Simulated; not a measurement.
Mo+, configuration [Kr] 4d5 (the NIST ground configuration). All-electron calculation, scalar-relativistic Kohn-Sham, exchange-only B88, spin-unpolarised, spherical densities, point nucleus. Program: a radial shooting solver on a logarithmic mesh with Libxc functionals.

Normalised radial functions P(r) = r R(r), r in bohr:

r	3s	4d
0.004138	0.2816	0.0000
0.006223	0.3770	0.0001
0.009433	0.4800	0.0004
0.01419	0.5543	0.0011
0.0215	0.5373	0.0036
0.0326	0.3312	0.0105
0.04902	-0.1173	0.0285
0.07431	-0.7028	0.0716
0.1117	-0.9473	0.1533
0.1694	-0.2883	0.2707
0.2547	1.0304	0.3477
0.3862	1.7270	0.2461
0.5854	1.1185	-0.1081
0.8803	0.3110	-0.5381
1.334	0.0284	-0.7502
2.007	0.0006	-0.6381
3.042	0.0000	-0.3738
4.574	0.0000	-0.1451
6.934	0.0000	-0.0293

3s: eigenvalue -482.06 eV, 2 radial nodes at r = 0.0448, 0.187 bohr, <r> = 0.429 bohr, 90 % of the charge inside 0.634 bohr. 4d: eigenvalue -9.559 eV, 1 radial node at r = 0.527 bohr, <r> = 1.92 bohr, 90 % of the charge inside 3.15 bohr.

Cost: the run behind this took 0.07 s of wall time on one thread (processor not recorded).
